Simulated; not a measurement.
A set of 12 reactions (hydrolysis), with CCSD(T)/CBS values in kJ/mol:

```
                                                          reaction      ΔE
`[NH2][W]([OH])(=[S])=[S]` + H₂O → `[OH][W]([OH])(=[S])=[S]` + NH₃   -14.3
               `BO[SiH](N)[SiH3]` + H₂O → `BO[SiH](O)[SiH3]` + NH₃   -39.2
                           `B/C=C(\C)S` + H₂O → `B/C=C(\C)O` + H₂S    11.0
              `[NH2][GaH][SiH2]O` + H₂O → `O[SiH2][GaH][OH]` + NH₃   -18.3
             `N[SiH]([SiH3])CCl` + H₂O → `O[SiH]([SiH3])CCl` + NH₃   -41.6
                        `C[O][Sn][F]` + H₂O → `C[O][Sn][OH]` + H–F    45.1
             `CC(C)[O][GaH][Cl]` + H₂O → `CC(C)[O][GaH][OH]` + HCl    64.0
                     `OB(Cl)C[SiH3]` + H₂O → `OB(O)Cl` + `C[SiH3]`   -99.8
                 `S[SiH]1C[SiH2]1` + H₂O → `O[SiH]1C[SiH2]1` + H₂S     2.9
               `C[SiH](F)[SiH2]S` + H₂O → `C[SiH](F)[SiH2]O` + H₂S   -18.5
        `[CH3][Y]([NH2])[NH2]` + H₂O → `[NH2][Y]([NH2])[OH]` + CH₄  -201.1
           `C[O][Al]([SH])[Br]` + H₂O → `C[O][Al]([OH])[Br]` + H₂S   -16.8
```

Isolated molecules relaxed with PBE0-D4/def2-TZVP; ΔE leaves out vibrations. CCSD(T)/CBS adds triple-zeta CCSD(T) − MP2 to the extrapolated MP2 energy (def2 sets, frozen cores). This one scheme is used for every species. Double bonds are as drawn, so ΔE can hold a change between cis and trans. DFT in def2-TZVPP. B3LYP here is the variant with VWN-RPA as its local correlation; programs differ in this. def2 core potentials past Kr. For Br, Ga, Sn, W, Y outer-core shells are correlated without core-valence functions, which leaves a few kJ/mol of doubt a bond. Scalar relativity is left out up to krypton. One conformer a species, not always the lowest. Close contacts that the SMILES don't draw, and that count in the energies: H···Si 1.63 Å in `O[SiH]1C[SiH2]1`.

(1) Give the mean, mean absolute and largest difference (level minus CCSD(T)/CBS, kJ/mol) for: r2SCAN-D4, B3LYP-D4, ωB97M-V, PBE, r2SCAN, B3LYP, MP2/def2-TZVPP, SCS-MP2/def2-TZVPP, CCSD/def2-TZVPP, CCSD(T)/def2-TZVPP, HF/def2-QZVPP, HF/CBS(def2), MP2/CBS(def2), CCSD/CBS(def2). (Estimate.)

The largest T1 diagnostic in the set is 0.023, for `[OH][W]([OH])(=[S])=[S]` (customary mark 0.02).

CCSD(T)/CBS is a level of theory with its own doubt, and the functionals carry their triple-zeta basis error, so these figures describe this set and don't rank the functionals.

Answers

(1) The program gave:
| level | mean | mean absolute | largest |
| --- | --- | --- | --- |
| r2SCAN-D4 | -4.4 | 5.4 | -11.2 |
| B3LYP-D4 | -4.8 | 5.8 | -9.2 |
| ωB97M-V | -5.1 | 5.9 | -15.4 |
| PBE | -2.5 | 4.5 | -11.8 |
| r2SCAN | -5.1 | 6.1 | -12.2 |
| B3LYP | -8.6 | 10.0 | -16.8 |
| MP2/def2-TZVPP | -1.7 | 2.7 | -6.5 |
| SCS-MP2/def2-TZVPP | -4.8 | 4.8 | -7.9 |
| CCSD/def2-TZVPP | -5.0 | 5.0 | -9.8 |
| CCSD(T)/def2-TZVPP | -3.9 | 3.9 | -7.2 |
| HF/def2-QZVPP | -10.3 | 13.0 | -26.5 |
| HF/CBS(def2) | -10.3 | 13.0 | -26.4 |
| MP2/CBS(def2) | 2.2 | 3.6 | 10.0 |
| CCSD/CBS(def2) | -1.0 | 1.6 | -3.2 |

Wall times of runs on species here (2 to 15 atoms): PBE0-D4/def2-TZVPP single point (31 runs), 0.15 to 13 s each on 2 to 4 threads, plus one NVIDIA H100 GPU for 2 of the runs; r2SCAN-D4/def2-TZVPP single point (31 runs), 0.45 to 17 s each on 2 to 4 threads, plus one NVIDIA H100 GPU for 2 of the runs; B97M-V/def2-TZVPP single point (22 runs), 0.45 to 29 s each on 2 to 4 threads; wB97M-V/def2-TZVPP single point (31 runs), 0.55 to 30 s each on 2 to 4 threads, plus one NVIDIA H100 GPU for 2 of the runs; PBE0-D4/def2-TZVP relaxation (31 runs), 0.6 s to 1.7 min each on 2 to 4 threads, plus one NVIDIA H100 GPU for 3 of the runs; PBE0-D4/def2-TZVP vibrational analysis (22 runs), 0.8 s to 11 min each on 2 to 4 threads, plus one NVIDIA H100 GPU for one of the runs. They ran on various AMD EPYC, Arm Neoverse and Intel Xeon processors (where recorded). Some hosts and some GPUs were shared with other jobs. The program was a development build.
